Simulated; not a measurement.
Gas-phase electronic energies from the program, PBE0-D4/def2-TZVP geometries. CCSD(T)/CBS adds triple-zeta CCSD(T) − MP2 to the extrapolated MP2 energy (def2 sets, frozen cores). Functionals use def2-TZVPP. Scalar relativity is left out up to krypton. Each species was taken in one conformer, which may not be the lowest.

Reaction (cleavage of the B–Zn bond): `Cl[BH][ZnH]` + `O[SiH2][SiH3]` → `[SiH3][SiH2]OBCl` + `[ZnH2]`

Task: Is it downhill or uphill in electronic energy at CCSD(T)/CBS, and by how much? (An estimate is asked.)

Result: Computed: Downhill: ΔE = -161.5 kJ/mol.

Task: What do these levels give: ωB97X-V, MP2/def2-TZVPP, SCS-MP2/def2-TZVPP, CCSD/def2-TZVPP, MP2/CBS(def2), CCSD/CBS(def2)? (Best estimate.)

Result: the program gave: ωB97X-V -166.9, MP2/def2-TZVPP -169.5, SCS-MP2/def2-TZVPP -169.6, CCSD/def2-TZVPP -167.5, MP2/CBS(def2) -164.1, CCSD/CBS(def2) -162.1 kJ/mol.

Largest T1 diagnostic among the species: 0.016.

The D4 term adds −6.5 kJ/mol with B3LYP and −3.8 kJ/mol with PBE0; it sums over pairs of atoms, weighted by their polarisabilities, and B3LYP, whose exchange is more repulsive, gets the larger term. In def2-TZVPP, CCSD(T) changes the Hartree–Fock value by +12.3 kJ/mol (the triples alone add +0.6 kJ/mol) and MP2 by +9.7 kJ/mol.

B3LYP here is the variant with VWN-RPA as its local correlation; programs differ in this.

Wall times of runs on species here (3 to 11 atoms): PBE0-D4/def2-TZVPP single point (4 runs), 0.75 to 3.8 s each on 2 to 4 threads; PBE0-D4/def2-TZVP vibrational analysis (3 runs), 9 to 80 s each on 2 threads. They ran on various AMD EPYC, Arm Neoverse and Intel Xeon processors (where recorded). Some hosts were shared, and the program was a development build.
